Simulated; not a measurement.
`CB1[CH2][Zn][N](C)[AsH]1`. Total charge 0; spin multiplicity 1. The geometry is a stationary point of PBE0-D4/def2-TZVP.

```xyz
16

C     0.153    2.599    0.464
B    -0.311    1.242   -0.177
C    -0.452    1.046   -1.686
Zn    0.483   -0.706   -1.466
N    -0.008   -1.730   -0.019
C     0.147   -3.053    0.519
As   -0.580   -0.367    1.124
H    -0.615    3.363    0.292
H     0.362    2.563    1.535
H     1.051    2.967   -0.045
H    -0.133    1.836   -2.361
H    -1.359    0.548   -2.051
H     0.272   -3.778   -0.291
H    -0.740   -3.356    1.093
H     1.014   -3.157    1.187
H     0.717   -0.017    1.881
```

What is the dipole moment at r2SCAN/def2-TZVPP? (An estimate is asked.)

Computed: 2.20 D, with components (1.02, -0.01, -1.95) D in this frame, pointing from negative to positive charge.

And with PBE, B3LYP, ωB97M-V? (Estimate.)

Computed: PBE 1.92 D, B3LYP 2.32 D, ωB97M-V 2.87 D.

Give the Mulliken charges with r2SCAN, PBE, ωB97M-V in def2-TZVPP. (An estimate is asked.)

Computed: 
| atom | r2SCAN | PBE | ωB97M-V |
| --- | --- | --- | --- |
| C1 | -0.25 | -0.34 | -0.36 |
| B2 | 0.02 | -0.01 | 0.05 |
| C3 | -0.28 | -0.23 | -0.37 |
| Zn4 | 0.23 | 0.12 | 0.30 |
| N5 | -0.39 | -0.27 | -0.40 |
| C6 | -0.03 | -0.17 | -0.23 |
| As7 | 0.20 | 0.16 | 0.10 |
| H8 | 0.07 | 0.11 | 0.11 |
| H9 | 0.05 | 0.08 | 0.09 |
| H10 | 0.06 | 0.10 | 0.11 |
| H11 | 0.07 | 0.08 | 0.10 |
| H12 | 0.17 | 0.18 | 0.20 |
| H13 | 0.04 | 0.08 | 0.09 |
| H14 | 0.05 | 0.09 | 0.11 |
| H15 | 0.05 | 0.09 | 0.11 |
| H16 | -0.06 | -0.05 | -0.02 |

B3LYP here is the variant with VWN-RPA as its local correlation; programs differ in this.

Wall-clock times of runs on this molecule (16 atoms): PBE0-D4/def2-TZVPP single point, 17 s; B97M-V/def2-TZVPP single point, 18 s; wB97M-V/def2-TZVPP single point, 30 s; PBE0-D4/def2-TZVP relaxation, 2.4 min; PBE0-D4/def2-TZVP vibrational analysis, 4.4 min. They ran on one NVIDIA H100 GPU, with 2 threads of AMD EPYC 7R13. The hosts and some GPUs were shared with other jobs. The program was a development build.
